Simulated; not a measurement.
The same path of CH$_{5}$BN$_{2}$ (9 atoms, charge 0, multiplicity 1) was run twice with different band settings. Lost on the way: B1–N4. The coordinate that changes most is the dihedral B1–C2–N4–H8.

Level of theory: RKS PBE0-D4/cc-pVDZ.

Relaxed end points:

```xyz
9
Properties=species:S:1:pos:R:3
B -0.902 0.960 -0.243
C 0.261 0.211 -0.183
N 1.552 -0.281 -0.092
N -0.952 -0.508 0.400
H -1.705 1.828 -0.381
H 2.208 0.458 0.154
H 1.877 -0.702 -0.962
H -1.329 -1.311 -0.105
H -1.009 -0.655 1.411
```

```xyz
9
Properties=species:S:1:pos:R:3
B -0.834 1.197 -0.369
C -0.062 0.066 -0.021
N 1.341 0.103 0.179
N -0.557 -1.247 0.164
H -1.468 2.155 -0.660
H 1.711 1.051 0.192
H 1.827 -0.439 -0.539
H -1.541 -1.334 -0.076
H -0.417 -1.553 1.129
```

Common settings: movable images 9; climbing image yes; spring 5.0 eV/Å²; optimiser quadratic models (default); force threshold 0.05 eV/Å; end points relaxed.

| run | start path | iteration limit |
| --- | --- | --- |
| 1 | IDPP | 43 |
| 2 | straight line | 60 |

(1) What does each run give, and how far can it be trusted?

Answers

(1) Run 1: converged after 8 iterations, highest image 0.565 eV above the first end. A vibrational analysis at the climbing image gives one clearly imaginary mode, 150i cm⁻¹: a first-order saddle point.
Run 2: converged after 9 iterations, highest image 0.565 eV above the first end. Another band between the same ends (9 images) ends at a top of the same energy, where a vibrational analysis finds 1 clearly imaginary mode.
The orbitals stay closed-shell, which can raise the energy where a bond breaks towards radicals; this wasn't checked here.

Wall-clock times: PBE0-D4/cc-pVDZ relaxation (2 runs, 9 atoms), 54 s to 1.9 min each; PBE0-D4/cc-pVDZ vibrational analysis, 2.3 min; PBE0-D4/cc-pVDZ path search (2 runs, 9 atoms), 4 to 5.1 min each. They ran on one thread of Intel Xeon at 2.7 GHz. Launch command: `dft run input.yaml --threads 1 --pin off --max-ram 2048MiB --backend cpu --events-out ev --progress --plain --runs-dir out`. This isn't a like-for-like benchmark. The hosts were shared with other jobs. The program was a development build.
